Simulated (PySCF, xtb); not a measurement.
CHF2NOSi, SMILES O=C=N[SiH](F)F.

GFN2-xTB in xtb 6.7.1 at its own geometry gives an orbital gap of 6.17 eV and a dipole moment of 2.18 D.

Coordinates come from a B3LYP-D3(BJ)/def2-SVP optimisation. This is a generated structure with no PubChem entry under its InChIKey; it may be hypothetical. One conformer was computed; it need not be the lowest.

### Question
What does PySCF with r2SCAN/def2-TZVP give? (An estimate is asked for; the answer gives what the named calculation found.)

### Answer
gap 7.56 eV (levels -8.46 and -0.89 eV), dipole 1.39 D.
